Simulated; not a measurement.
`C=[CH][AlH][CH3]` + `C=C(N)S` → `C=CNC(=C)S` + `[CH3][AlH2]`  (substitution at a C–Al bond)

Isolated molecules relaxed with PBE0-D4/def2-TZVP; ΔE leaves out vibrations. CCSD(T)/CBS is the MP2 limit (def2-TZVPP, def2-QZVPP) plus CCSD(T) − MP2 in def2-TZVPP, frozen cores. This one scheme is used for every species. DFT in def2-TZVPP. B3LYP here is the variant with VWN-RPA as its local correlation; programs differ in this. Each species was taken in one conformer, which may not be the lowest.

CCSD(T)/CBS gives +47.8 kJ/mol.

(1) Another level gave +39.3 kJ/mol. Which?
A. ωB97M-V/def2-TZVPP
B. revPBE-D4/def2-TZVPP
C. BLYP-D4/def2-TZVPP
D. B3LYP/def2-TZVPP

Largest T1 diagnostic among the species: 0.013.

Results:

(1) D. B3LYP 39.3, BLYP-D4 32.6, revPBE-D4 28.0, ωB97M-V 43.6 kJ/mol.

From PBE to PBE0 (25 % exact exchange), in def2-TZVPP and without D4, ΔE moves by +3.6 kJ/mol. The D4 term adds −3.4 kJ/mol with B3LYP and −2.0 kJ/mol with PBE0; it sums over pairs of atoms, weighted by their polarisabilities, and B3LYP, whose exchange is more repulsive, gets the larger term. In def2-TZVPP, CCSD(T) changes the Hartree–Fock value by −3.3 kJ/mol (the triples alone add −2.0 kJ/mol) and MP2 changes it by −5.6 kJ/mol.

CCSD(T)/CBS has its own doubt, a few kJ/mol and more with outer-core shells, so smaller differences from it don't rank the levels.

Wall times of runs on species here (7 to 13 atoms): revPBE-D4/def2-TZVPP single point (4 runs), 1.4 to 2.5 s each on 2 to 4 threads; CCSD(T)/def2-QZVPP single point, 6.2 min on 2 threads. They ran on Arm Neoverse V1 or Intel Xeon 6975P-C (where recorded). Some hosts were shared, and the program was a development build.
